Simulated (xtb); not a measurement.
xtb was given this input:
```
$ xtb mol.xyz --gfn 1 --chrg -1 --etemp 5000 --json

# file mol.xyz
10

N     -0.01597523    -0.02962172     1.38373483
C      0.01557545    -0.06582818    -1.36989980
C     -0.00521036     1.10543325     0.69612625
C     -0.01054599    -1.15662589     0.66382466
C      0.00511221    -1.33380566    -0.73772362
C      0.01077742     1.14303371    -0.68694833
H      0.02830252    -0.02508551    -2.46852276
H     -0.00972220     2.02524692     1.29071120
H     -0.02017221    -2.05150868     1.30507188
H      0.01916619     2.10545597    -1.20567905
```

Question: What does this run give for the partial charges in atom order, total energy (a free energy at this electronic temperature), HOMO-LUMO gap?

Answer: 
partial charges in atom order: N1 -0.43, C2 0.01, C3 0.10, C4 0.15, C5 -0.47, C6 -0.11, H7 -0.07, H8 -0.06, H9 -0.08, H10 -0.04
total energy (a free energy at this electronic temperature): -16.0355 Eh
HOMO-LUMO gap: 2.32 eV
